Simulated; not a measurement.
Reactions of Cl2H2OSi, SMILES `O[SiH](Cl)Cl`.

Calculated with an electronic-structure code (gas phase, PBE0-D4/def2-TZVP geometries, no zero-point term in ΔE). CCSD(T)/CBS adds triple-zeta CCSD(T) − MP2 to the extrapolated MP2 energy (def2 sets, frozen cores). Small cases extrapolate CCSD(T) itself. DFT in def2-TZVPP. Open shells (•) are unrestricted, without spin–orbit coupling. Spin–orbit coupling would lower the free atoms: a little for Cl, O, Si. For Br outer-core shells are correlated without core-valence functions, so the limit isn't a true one: a few kJ/mol of doubt a bond, and 10 to 20 or more in all where bonds break to atoms. Scalar relativity is left out up to krypton. One conformer a species, not always the lowest.

| reaction | ωB97X-V (kJ/mol) | PBE0-D4 (kJ/mol) | HF/CBS(def2) (kJ/mol) | PBE-D4 (kJ/mol) | CCSD(T)/CBS(def2) (kJ/mol) |
| --- | --- | --- | --- | --- | --- |
| `O[SiH](Cl)Cl` + CH₃SH → `CS[SiH](Cl)Cl` + H₂O | 47 | 35 | 73 | 32 | 41 |
| `O[SiH](Cl)Cl` + HBr → `O[SiH](Cl)Br` + HCl | 8 | 5 | 9 | 5 | 4 |
| `O[SiH](Cl)Cl` + `N[SiH](F)F` → `F[SiH](F)N[SiH](Cl)Cl` + H₂O | 42 | 38 | 54 | 38 | 36 |
| `O[SiH](Cl)Cl` → Cl₂ + `O[SiH]` | 580 | 577 | 581 | 548 | 580 |
| `O[SiH](Cl)Cl` + `O[SiH](O)O` → `O[SiH](O)O[SiH](O)Cl` + HCl | -30 | -25 | -39 | -22 | -32 |
| `O[SiH](Cl)Cl` → 2 Cl• + 2 H• + O• + Si• | 2098 | 2070 | 1528 | 2105 | 2107 |
| `O[SiH](Cl)Cl` + `[CH3][Al]([OH])[SiH2]O` → `O[SiH2][SiH](Cl)Cl` + `[CH3][Al]([OH])[OH]` | -35 | -34 | -31 | -35 | -37 |
| `O[SiH](Cl)Cl` + `O[SiH2]O` → `O[SiH](O)[SiH](Cl)Cl` + H₂O | 119 | 104 | 148 | 96 | 118 |
| `O[SiH](Cl)Cl` → `[OH]`• + `Cl[SiH]Cl`• | 557 | 537 | 422 | 541 | 567 |
| `O[SiH](Cl)Cl` → Cl• + `O[SiH]Cl`• | 486 | 475 | 370 | 474 | 490 |

Largest T1 diagnostic: 0.016, for `O[SiH]`.

Extrapolated directly: `O[SiH](Cl)Cl` → Cl₂ + `O[SiH]`; `O[SiH](Cl)Cl` → 2 Cl• + 2 H• + O• + Si•.

Wall-clock times of runs on species here (2 to 12 atoms): PBE0-D4/def2-TZVPP single point (21 runs), 0.2 to 9.5 s each on 2 to 4 threads, plus one NVIDIA H100 GPU for 3 of the runs; PBE0-D4/def2-TZVP vibrational analysis (16 runs), 0.8 s to 8.4 min each on 2 to 4 threads. They ran on various AMD EPYC, Arm Neoverse and Intel Xeon processors (where recorded). Some hosts and some GPUs were shared with other jobs. The program was a development build.
